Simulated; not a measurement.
Results of a calculation; reference values are marked as such.
La2+, 55 electrons, occupied as [Xe] 6d1 (not the ground configuration). Level of theory: scalar-relativistic Kohn-Sham, revPBE, spin-polarised, spherical densities, finite nucleus; open shells are filled with parallel spins first (spin-orbit coupling, left out, can overturn this in heavy ions); Fermi nuclear charge, rms radius 4.855 fm (a radial shooting solver on a logarithmic mesh with Libxc functionals).

Normalised radial functions P(r) = r R(r), r in bohr:

r,5d down
0.0008813,0.0000
0.001413,0.0000
0.002265,0.0000
0.003632,0.0001
0.005869,0.0002
0.009409,0.0007
0.01508,0.0026
0.02418,0.0089
0.03877,0.0276
0.06216,0.0735
0.09965,0.1546
0.161,0.2165
0.2582,0.1012
0.4139,-0.2151
0.6636,-0.3079
1.064,0.1517
1.706,0.6620
2.734,0.6064
4.419,0.2301
7.085,0.0215
11.36,0.0003
18.21,0.0000

5d down (empty): eigenvalue -18.360 eV, 2 radial nodes at r = 0.305, 0.945 bohr, <r> = 2.45 bohr, 90 % of the charge inside 3.68 bohr.

The run behind this took 0.24 s (wall time) on one thread (processor not recorded).
